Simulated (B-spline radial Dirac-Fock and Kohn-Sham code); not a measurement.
Model: Dirac-Fock ΔSCF + Breit + QED. Program: a radial B-spline solver. Free atoms and ions in their tabulated ground configurations, energies from the vacuum level.

Question: Order these levels by binding energy, lowest first.
A. Tm⁵⁺ 2p3/2
B. Sg 3p1/2
C. Lu⁷⁺ 2p3/2
D. Mc 3d5/2
E. As 1s
F. Cr⁵⁺ 1s

Answer: F (6091.7 eV), D (6666.4 eV), B (8257.6 eV), A (8728.4 eV), C (9366.3 eV), E (11874.8 eV).

Question: Order these levels by binding energy, lowest first.
A. Bh³⁺ 5f5/2
B. Ra⁷⁺ 6p
C. Ta²⁺ 5p1/2
D. Yb²⁺ 5p1/2
E. W⁵⁺ 5d
F. Mo³⁺ 4s

Answer: D (51.37 eV), E (62.99 eV), C (67.97 eV), A (74.33 eV), B (90.91 eV), F (109.9 eV).

Values without a named source are computed, but for edge energies of neutral atoms, which are taken from tables.
